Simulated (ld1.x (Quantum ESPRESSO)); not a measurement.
# Which change was made? (Es, TM)

Es, norm-conserving Troullier–Martins (Kleinman–Bylander form), made with ld1.x (Quantum ESPRESSO) 7.5 (PBE, fully relativistic). Core [Xe] 4f14 5d10, reference 5f10 6s2 6p6 6d0 7s0 7p0 (charge +3). Waves: 6p (bound): rc 2.15 bohr; 6d (bound, empty): rc 2.05 bohr; 5f (bound): rc 1.40 bohr; 6s (bound): rc 1.90 bohr. Local part: the s channel. Core correction: none.

Open shells are filled in proportion to 2j + 1 (rel_dist='average').

Cutoffs, loose and tight: the cutoffs (Ry, on a coarse ladder) from which the occupation-weighted sum of valence levels, in a spherical-Bessel basis at the reference potential, stays within 10 and 1 mRy of its value at 400 Ry. They do not see the model core or the augmentation charge, which bear on the density cutoff. Test errors are all-electron minus pseudo excitation energies from the reference, over the configurations 5f11 6s2 6p6 6d0 7s2 7p0; 5f11 6s2 6p6 6d0 7s1 7p0; 5f11 6s2 6p6 6d0 7s0 7p0; 5f9 6s2 6p6 6d0 7s0 7p0; 5f10 6s2 6p6 6d0 7s2 7p0; 5f11 6s2 6p6 6d0 7s1.5 7p0; 5f11 6s2 6p6 6d1 7s0 7p0; variants that change the core or the reference have their own tests. The largest error is taken over the tests solved by every variant that gives reliable tests at all, those not shown here included: 5f10 6s2 6p6 6d0 7s2 7p0; 5f11 6s2 6p6 6d0 7s0 7p0; 5f11 6s2 6p6 6d0 7s1 7p0; 5f11 6s2 6p6 6d1 7s0 7p0; 5f9 6s2 6p6 6d0 7s0 7p0.

The base gives: outcome: generated; bound ghosts: not determined; largest test error (meV): +2525.

**Question.** After one change the result is: outcome: generated; bound ghosts: not determined; largest test error (meV): +226. Which change was it?
A. all radii scaled by about 1.06 (s 2.02, p 2.28, d 2.18, f 1.48 bohr)
B. all radii scaled by about 0.83 (s 1.56, p 1.78, d 1.70, f 1.16 bohr)
C. all radii scaled by about 0.74 (s 1.40, p 1.60, d 1.52, f 1.04 bohr)
D. all radii scaled by about 1.23 (s 2.34, p 2.66, d 2.54, f 1.72 bohr)
E. all radii scaled by about 0.92 (s 1.74, p 1.98, d 1.88, f 1.28 bohr)

**Answer.** C. The others give: all radii scaled by about 1.23 (s 2.34, p 2.66, d 2.54, f 1.72 bohr) → outcome: generated; cutoff, loose: 120 Ry; cutoff, tight: 200 Ry; bound ghosts: none; largest test error (meV): +9065 | all radii scaled by about 0.92 (s 1.74, p 1.98, d 1.88, f 1.28 bohr) → outcome: generated; bound ghosts: not determined; largest test error (meV): +1401 | all radii scaled by about 0.83 (s 1.56, p 1.78, d 1.70, f 1.16 bohr) → outcome: generated; bound ghosts: not determined; largest test error (meV): +593 | all radii scaled by about 1.06 (s 2.02, p 2.28, d 2.18, f 1.48 bohr) → outcome: generated; bound ghosts: not determined; largest test error (meV): +4254.

Run times: 6 timed runs behind this took 6.8 to 9.5 s of wall time each (median 7.2 s), on one thread (processor not recorded).
